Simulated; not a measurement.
CClF, SMILES `F[C]Cl` (charge 0, multiplicity 3).

Z-matrix (Å, degrees):
```
C
F 1 1.3074
Cl 1 1.6699 2 123.86
```
Charge 0, spin multiplicity 3.

Question: Give the CASSCF energy (for this triplet a single configuration, so equal to the ROHF energy) and the corrected energy for frozen-core SC-NEVPT2@CASSCF(2e,2o)/cc-pVTZ // PBE0-D3(BJ)/def2-TZVP.

Answer: 
```json
{
  "CASSCF energy": "-596.7517 Ha",
  "corrected_energy": "-597.2929 Ha"
}
```
